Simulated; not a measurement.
Complexes of Ru with 6 d electrons: PBE0-D4/def2-TZVP single points on relaxed structures, gas phase. Core potentials for Ru, no spin–orbit coupling. Binding counts from free atoms in the multiplicity of their measured ground term, without zero-point energy. Singlets are spin-restricted. Names give formal oxidation states. A dash marks a value that wasn't run or was left out as unsound. The structures are stationary points that may keep the symmetry of their start. Remarks come from the PBE and PBE0 runs and from stability tests at other levels; not every state was tested. HOMO above LUMO (over both spins in singlets and doublets, within one spin in higher multiplets; at PBE or PBE0), or a gap under 0.15 eV within one spin, warns that the state may not be the lowest or that an electron is smeared out.

```tsv
species	atoms	state	geometry	HOMO (eV)	LUMO (eV)	gap (eV)	binding per atom (eV)	lowest of the spins relaxed	point group (within 0.1 Å)	remarks
RuCO tetrabenzoporphyrin (C37H20N4ORu)	63	singlet	PBE-D4/def2-SVP	-5.18	-2.41	2.77	5.72	–	C4v	restricted SCF unstable in HF, gap within one spin near zero at PBE or PBE0 (triplet)
Ru(C5H4Me)(CO)2(SCN) (C9H7NO2RuS)	21	singlet	r2SCAN-D4/def2-SVP	-6.54	-1.99	4.55	5.12	–	–	–
Ru(C5H4Me)(CO)2(CN) (C9H7NO2Ru)	20	singlet	r2SCAN-D4/def2-SVP	-7.21	-1.41	5.80	5.22	singlet, of singlet/triplet	–	–
Ru(C5H4Me)(CO)2(GeH3) (C8H10GeO2Ru)	22	singlet	r2SCAN-D4/def2-SVP	-6.72	-0.87	5.84	4.71	–	–	–
```

(1) Estimate the rows for RuCp(CO)2(eta1-allyl) (C10H10O2Ru) (singlet, PBE-D4/def2-SVP geometry); [RuCp(C6H5OH)]+ (C11H11ORu⁺) (singlet, PBE-D4/def2-SVP geometry).

(1) 
```json
{"species": "RuCp(CO)2(eta1-allyl) (C10H10O2Ru)", "atoms": "23", "state": "singlet", "geometry": "PBE-D4/def2-SVP", "HOMO (eV)": "-6.21", "LUMO (eV)": "-0.86", "gap (eV)": "5.35", "binding per atom (eV)": "4.96", "lowest of the spins relaxed": "–", "point group (within 0.1 Å)": "–", "remarks": "no other spin run, restricted SCF unstable in HF"}
{"species": "[RuCp(C6H5OH)]+ (C11H11ORu⁺)", "atoms": "24", "state": "singlet", "geometry": "PBE-D4/def2-SVP", "HOMO (eV)": "-11.07", "LUMO (eV)": "-4.73", "gap (eV)": "6.34", "binding per atom (eV)": "–", "lowest of the spins relaxed": "singlet, of singlet/triplet", "point group (within 0.1 Å)": "–", "remarks": "–"}
```

The gap (eV) runs from 2.77 (RuCO tetrabenzoporphyrin) to 6.34 ([RuCp(C6H5OH)]+).

Wall-clock times, where recorded: PBE0-D4/def2-SVP single point (63 atoms), 8 s on one NVIDIA H100 GPU, with 5 threads; PBE0-D4/def2-TZVP single point (14 runs, 20 to 63 atoms), 3.4 s to 11 min each on 2 to 5 threads, plus one NVIDIA H100 GPU for 4 of the runs; PBE-D4/def2-SVP relaxation (3 runs, 23 to 63 atoms), 20 to 63 s each on 2 to 5 threads, plus one NVIDIA H100 GPU for 2 of the runs; r2SCAN-D4/def2-SVP relaxation (3 runs, 20 to 22 atoms), 43 to 95 s each on 4 threads. They ran on 2 to 5 threads of various AMD EPYC, Arm Neoverse and Intel Xeon processors, plus one NVIDIA H100 GPU for 7 of the runs. This isn't a like-for-like benchmark. The hosts and some GPUs were shared with other jobs. The program was a development build.
